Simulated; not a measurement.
Level of theory: PBE-D3(BJ)/def2-SVP. Gas-phase values, no solvent.

Reference species: Si29H27(Cl)9 nanodot, groups spread as far apart as possible (neutral, multiplicity 1).

| Property | Value |
|---|---|
| HOMO | -6.27 eV |
| dipole moment | 2.29 D |
| vertical ionisation energy (Delta-SCF) | 7.58 eV |
| HOMO–LUMO gap | 3.00 eV |

After one change: the HOMO goes up by 0.07 eV; the dipole moment decreases by 0.95 D; the vertical ionisation energy (Delta-SCF) is nearly the same; the HOMO–LUMO gap goes up by 0.66 eV.

### Question
Which change was made? The new species is one of these.
A) Si29H35(Cl)1 nanodot, groups spread as far apart as possible
B) Si29H30(Cl)6 nanodot, groups spread as far apart as possible
C) Si29H36 nanodot
D) Si29H32(Cl)4 nanodot, groups spread as far apart as possible

### Answer
A, Si29H35(Cl)1 nanodot, groups spread as far apart as possible
